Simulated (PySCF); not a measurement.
Harmonic spectrum computed at PBE0 in the RSC97/def2-TZVP basis family (core potentials from Rb on, PySCF, no spin–orbit coupling):

| ω (cm⁻¹) | IR (km/mol) |
| --- | --- |
| 502 | 50.8 |
| 846 | 180 |
| 1537 | 215 |

Problem. Which molecule gave it? In each, all ligands are bound to the one heavy central atom.
A. HTlO (singlet)
B. HBiO (singlet)
C. HAcO (singlet)
D. HLrO (singlet)

Solution. D. It has Cs symmetry with Lr–H 1.921 Å, Lr–O 1.827 Å.

Time and hardware: 4 timed runs behind this (inputs of 3 atoms) needed 9.8 to 93 s of wall time each, on 2 to 4 threads of Arm Neoverse V2 (where recorded). Some hosts were shared with other jobs, which can slow a run.
